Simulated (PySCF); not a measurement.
Method: GFN2-xTB geometry, shieldings: GIAO PBE0/pcSseg-1, in PySCF 2.14 (gas phase, non-relativistic, equivalent nuclei averaged, a single conformation).

δ = σ(ref) − σ, references computed at the same level: 1H (σ = 31.72 ppm), 13C (σ = 186.93 ppm) against TMS. Shifts are as computed. Against solution values, carbons near 30 ppm lie about +3 ppm off and those near 130 ppm about +5 ppm. Of 1211 compounds with measured shifts, 218 miss one by over three times the rms of a fit or turn the order of signals round; such compounds aren't used in these exercises. OH and NH positions are gas-phase values without hydrogen bonding to other molecules.

Problem. Order these molecules by the shift of their most shielded carbon-bound hydrogen, lowest δ first.
A. CC(C)(C)C[SiH2]P
B. C/N=C\C#CC[SiH3]
C. C=C=CC#CC(F)(F)F

Solution. A (0.96 ppm, hydrogen on an sp3 CH2 bonded to Si), B (2.06 ppm, hydrogen on a propargylic sp3 CH2 bonded to Si), C (5.46 ppm, hydrogen on a terminal carbon of a cumulated C=C=C unit).

Problem. Order these molecules by the shift of their most shielded carbon, lowest δ first.
A. C=C=CC#CC(F)(F)F
B. CC(C)(C)C[SiH2]P
C. CCc1ccccc1O
D. C/N=C\C#CC[SiH3]

Solution. D (1.2 ppm, propargylic sp3 CH2 bonded to Si), C (18.8 ppm, methyl carbon), B (31.8 ppm, quaternary sp3 carbon), A (77.2 ppm, terminal carbon of a cumulated C=C=C unit).

Problem. How many 13C and 1H signals does each give (equivalence by symmetry and fast rotation, but not about amide C–N or C=N bonds)? `C/N=C\C#CC[SiH3]`, `CCc1ccccc1O`, `CC(C)(C)C[SiH2]P`, `C=C=CC#CC(F)(F)F`

Solution. C/N=C\C#CC[SiH3]: 5 C, 4 H; CCc1ccccc1O: 8 C, 7 H; CC(C)(C)C[SiH2]P: 3 C, 4 H; C=C=CC#CC(F)(F)F: 6 C, 2 H.

Time and hardware: 4 timed runs behind this (PBE0/pcSseg-1 NMR shielding; inputs of 12 to 22 atoms) took 15 to 87 s of wall time each, on one thread of Arm Neoverse V1 or Intel Xeon at 2.5 GHz (where recorded). Some hosts were shared with other jobs, which can slow a run.
